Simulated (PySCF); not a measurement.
H$_{9}$Si$_{4}$, charge +1, singlet, geometry from GFN2-xTB (a state made from the parent by changing its charge); DF-PBE/pcseg-1 in PySCF.

PySCF was given this input:
```python
from pyscf import gto, scf, dft

mol = gto.Mole()
mol.atom = '''
    Si    2.83461385    1.25195353    0.15657898
    Si    0.53900013    1.02013921   -0.26201316
    Si   -0.49651089   -1.04956433    0.29799464
    Si   -2.78636479   -1.18456901   -0.18558529
    H     3.97886366    0.89278979   -0.69174894
    H     3.52868290    1.70097586    1.37080181
    H     0.06035323    2.22265767    0.45077226
    H     0.53083379    1.40513357   -1.68862991
    H     0.39831523   -1.99542199   -0.39136990
    H    -0.09362012   -1.18085375    1.70887554
    H    -3.46366779   -0.17295302    0.62514616
    H    -2.94569849   -0.87637514   -1.60702807
    H    -3.26439882   -2.52738476    0.12552856
'''
mol.basis = 'pcseg-1'
mol.charge = 1
mol.verbose = 4
mol.build()

mf = dft.RKS(mol)
mf.xc = 'pbe'
mf.diis = False
mf.max_cycle = 100
mf = mf.density_fit(auxbasis='def2-universal-jkfit')
mf.kernel()
```

**Question.** What does PySCF print? Leave out banner, timings and long lists.

**Answer.** 
```
PySCF version 2.14.0

[INPUT] verbose = 4
[INPUT] num. atoms = 13
[INPUT] num. electrons = 64
[INPUT] charge = 1
[INPUT] spin (= nelec alpha-beta = 2S) = 0
[INPUT] symmetry False subgroup None
[INPUT] Mole.unit = angstrom
[INPUT] Symbol           X                Y                Z      unit          X                Y                Z       unit  Magmom
[...]
nuclear repulsion = 301.148494395781
number of shells = 30
number of NR pGTOs = 239
number of NR cGTOs = 117
basis = pcseg-1
ecp = {}

******** <class 'pyscf.df.df_jk.DFRKS'> ********
method = DFRKS
initial guess = minao
damping factor = 0
level_shift factor = 0
DIIS disabled
SCF conv_tol = 1e-09
SCF conv_tol_grad = None
SCF max_cycles = 100
direct_scf = False
XC library pyscf.dft.libxc version 7.1.2
    S. Lehtola, C. Steigemann, M. J. T. Oliveira, and M. A. L. Marques,  SoftwareX 7, 1–5 (2018)
XC functionals = pbe
    J. P. Perdew, K. Burke, and M. Ernzerhof,  Phys. Rev. Lett. 77, 3865 (1996)
    J. P. Perdew, K. Burke, and M. Ernzerhof,  Phys. Rev. Lett. 78, 1396 (1997)
    J. P. Perdew, K. Burke, and M. Ernzerhof,  Phys. Rev. Lett. 77, 3865 (1996)
    J. P. Perdew, K. Burke, and M. Ernzerhof,  Phys. Rev. Lett. 78, 1396 (1997)
radial grids:
    Treutler-Ahlrichs [JCP 102, 346 (1995); DOI:10.1063/1.469408] (M4) radial grids

becke partition: Becke, JCP 88, 2547 (1988); DOI:10.1063/1.454033
pruning grids: <function nwchem_prune>
grids dens level: 3
symmetrized grids: False
atomic radii adjust function: <function treutler_atomic_radii_adjust>
small_rho_cutoff = 0
Set gradient conv threshold to 3.16228e-05
Initial guess from minao.
tot grids = 164992
init E= -1162.42577913927
[...]
cycle= 1 E= -1162.35001493324  delta_E= 0.0758  |g|= 0.283  |ddm|= 3.52
[...]
cycle= 2 E= -1162.06385171063  delta_E= 0.286  |g|= 0.737  |ddm|=  1.9
[...]
cycle= 3 E= -1160.40272261891  delta_E= 1.66  |g|= 2.04  |ddm|= 5.17
[...]
cycle= 4 E= -1127.49749486863  delta_E= 32.9  |g|= 6.45  |ddm|=   21
[...]
cycle= 5 E= -986.443204429959  delta_E=  141  |g|=  8.1  |ddm|= 27.6
[...]
cycle= 6 E= -813.320472785245  delta_E=  173  |g|= 10.8  |ddm|= 50.8
[...]
cycle= 7 E= -844.285007272147  delta_E=  -31  |g|= 6.79  |ddm|= 63.5
[...]
cycle= 8 E= -837.674911546127  delta_E= 6.61  |g|= 6.73  |ddm|= 59.3
[...]
cycle= 9 E= -838.307723522473  delta_E= -0.633  |g|= 7.49  |ddm|= 57.3
[...]
cycle= 10 E= -838.113337724933  delta_E= 0.194  |g|= 6.71  |ddm|=   58
[...]
cycle= 11 E= -838.310610904383  delta_E= -0.197  |g|= 7.48  |ddm|=   58
[...]
cycle= 12 E= -838.124971793108  delta_E= 0.186  |g|= 6.71  |ddm|=   58
[...]
cycle= 13 E= -838.310837375113  delta_E= -0.186  |g|= 7.48  |ddm|=   58
[...]
cycle= 14 E= -838.125251129909  delta_E= 0.186  |g|= 6.71  |ddm|=   58
[...]
cycle= 15 E= -838.310843038503  delta_E= -0.186  |g|= 7.48  |ddm|=   58
[...]
cycle= 16 E= -838.125257744206  delta_E= 0.186  |g|= 6.71  |ddm|=   58
[...]
cycle= 17 E= -838.310843173056  delta_E= -0.186  |g|= 7.48  |ddm|=   58
[...]
cycle= 18 E= -838.125257900668  delta_E= 0.186  |g|= 6.71  |ddm|=   58
[...]
cycle= 19 E= -838.310843176236  delta_E= -0.186  |g|= 7.48  |ddm|=   58
[...]
cycle= 20 E= -838.125257904357  delta_E= 0.186  |g|= 6.71  |ddm|=   58
[...]
cycle= 21 E= -838.310843176312  delta_E= -0.186  |g|= 7.48  |ddm|=   58
[...]
cycle= 22 E= -838.125257904448  delta_E= 0.186  |g|= 6.71  |ddm|=   58
[...]
cycle= 23 E= -838.310843176313  delta_E= -0.186  |g|= 7.48  |ddm|=   58
[...]
cycle= 24 E= -838.125257904451  delta_E= 0.186  |g|= 6.71  |ddm|=   58
[...]
cycle= 25 E= -838.310843176312  delta_E= -0.186  |g|= 7.48  |ddm|=   58
[...]
cycle= 26 E= -838.12525790445  delta_E= 0.186  |g|= 6.71  |ddm|=   58
[...]
cycle= 27 E= -838.310843176311  delta_E= -0.186  |g|= 7.48  |ddm|=   58
[...]
cycle= 28 E= -838.125257904451  delta_E= 0.186  |g|= 6.71  |ddm|=   58
[...]
cycle= 29 E= -838.310843176311  delta_E= -0.186  |g|= 7.48  |ddm|=   58
[...]
cycle= 30 E= -838.12525790445  delta_E= 0.186  |g|= 6.71  |ddm|=   58
[...]
[...]
[...]
cycle= 50 E= -838.125257904448  delta_E= 0.186  |g|= 6.71  |ddm|=   58
[...]
cycle= 51 E= -838.310843176314  delta_E= -0.186  |g|= 7.48  |ddm|=   58
[...]
cycle= 52 E= -838.125257904448  delta_E= 0.186  |g|= 6.71  |ddm|=   58
[...]
cycle= 53 E= -838.310843176311  delta_E= -0.186  |g|= 7.48  |ddm|=   58
[...]
cycle= 54 E= -838.12525790445  delta_E= 0.186  |g|= 6.71  |ddm|=   58
[...]
cycle= 55 E= -838.310843176311  delta_E= -0.186  |g|= 7.48  |ddm|=   58
[...]
cycle= 56 E= -838.125257904451  delta_E= 0.186  |g|= 6.71  |ddm|=   58
[...]
cycle= 57 E= -838.310843176311  delta_E= -0.186  |g|= 7.48  |ddm|=   58
[...]
cycle= 58 E= -838.125257904449  delta_E= 0.186  |g|= 6.71  |ddm|=   58
[...]
cycle= 59 E= -838.310843176313  delta_E= -0.186  |g|= 7.48  |ddm|=   58
[...]
cycle= 60 E= -838.125257904455  delta_E= 0.186  |g|= 6.71  |ddm|=   58
[...]
cycle= 61 E= -838.310843176313  delta_E= -0.186  |g|= 7.48  |ddm|=   58
[...]
cycle= 62 E= -838.125257904443  delta_E= 0.186  |g|= 6.71  |ddm|=   58
[...]
cycle= 63 E= -838.310843176314  delta_E= -0.186  |g|= 7.48  |ddm|=   58
[...]
cycle= 64 E= -838.125257904447  delta_E= 0.186  |g|= 6.71  |ddm|=   58
[...]
cycle= 65 E= -838.310843176315  delta_E= -0.186  |g|= 7.48  |ddm|=   58
[...]
cycle= 66 E= -838.125257904453  delta_E= 0.186  |g|= 6.71  |ddm|=   58
[...]
cycle= 67 E= -838.310843176311  delta_E= -0.186  |g|= 7.48  |ddm|=   58
[...]
cycle= 68 E= -838.125257904455  delta_E= 0.186  |g|= 6.71  |ddm|=   58
[...]
cycle= 69 E= -838.310843176309  delta_E= -0.186  |g|= 7.48  |ddm|=   58
[...]
cycle= 70 E= -838.12525790445  delta_E= 0.186  |g|= 6.71  |ddm|=   58
[...]
cycle= 71 E= -838.310843176314  delta_E= -0.186  |g|= 7.48  |ddm|=   58
[...]
cycle= 72 E= -838.125257904446  delta_E= 0.186  |g|= 6.71  |ddm|=   58
[...]
cycle= 73 E= -838.310843176312  delta_E= -0.186  |g|= 7.48  |ddm|=   58
[...]
cycle= 74 E= -838.125257904453  delta_E= 0.186  |g|= 6.71  |ddm|=   58
[...]
cycle= 75 E= -838.310843176314  delta_E= -0.186  |g|= 7.48  |ddm|=   58
[...]
cycle= 76 E= -838.125257904449  delta_E= 0.186  |g|= 6.71  |ddm|=   58
[...]
cycle= 77 E= -838.310843176311  delta_E= -0.186  |g|= 7.48  |ddm|=   58
[...]
cycle= 78 E= -838.12525790445  delta_E= 0.186  |g|= 6.71  |ddm|=   58
[...]
cycle= 79 E= -838.310843176309  delta_E= -0.186  |g|= 7.48  |ddm|=   58
[...]
cycle= 80 E= -838.125257904446  delta_E= 0.186  |g|= 6.71  |ddm|=   58
[...]
cycle= 81 E= -838.310843176311  delta_E= -0.186  |g|= 7.48  |ddm|=   58
[...]
cycle= 82 E= -838.125257904446  delta_E= 0.186  |g|= 6.71  |ddm|=   58
[...]
cycle= 83 E= -838.310843176312  delta_E= -0.186  |g|= 7.48  |ddm|=   58
[...]
cycle= 84 E= -838.12525790445  delta_E= 0.186  |g|= 6.71  |ddm|=   58
[...]
cycle= 85 E= -838.310843176314  delta_E= -0.186  |g|= 7.48  |ddm|=   58
[...]
cycle= 86 E= -838.125257904449  delta_E= 0.186  |g|= 6.71  |ddm|=   58
[...]
cycle= 87 E= -838.310843176311  delta_E= -0.186  |g|= 7.48  |ddm|=   58
[...]
cycle= 88 E= -838.125257904447  delta_E= 0.186  |g|= 6.71  |ddm|=   58
[...]
cycle= 89 E= -838.310843176308  delta_E= -0.186  |g|= 7.48  |ddm|=   58
[...]
cycle= 90 E= -838.125257904455  delta_E= 0.186  |g|= 6.71  |ddm|=   58
[...]
cycle= 91 E= -838.310843176313  delta_E= -0.186  |g|= 7.48  |ddm|=   58
[...]
cycle= 92 E= -838.125257904452  delta_E= 0.186  |g|= 6.71  |ddm|=   58
[...]
cycle= 93 E= -838.310843176312  delta_E= -0.186  |g|= 7.48  |ddm|=   58
[...]
cycle= 94 E= -838.125257904451  delta_E= 0.186  |g|= 6.71  |ddm|=   58
[...]
cycle= 95 E= -838.310843176313  delta_E= -0.186  |g|= 7.48  |ddm|=   58
[...]
cycle= 96 E= -838.125257904451  delta_E= 0.186  |g|= 6.71  |ddm|=   58
[...]
cycle= 97 E= -838.310843176313  delta_E= -0.186  |g|= 7.48  |ddm|=   58
[...]
cycle= 98 E= -838.125257904449  delta_E= 0.186  |g|= 6.71  |ddm|=   58
[...]
cycle= 99 E= -838.310843176314  delta_E= -0.186  |g|= 7.48  |ddm|=   58
[...]
cycle= 100 E= -838.125257904452  delta_E= 0.186  |g|= 6.71  |ddm|=   58
SCF not converged.
SCF energy = -838.125257904452
```

The run did not converge; its last values are not results.
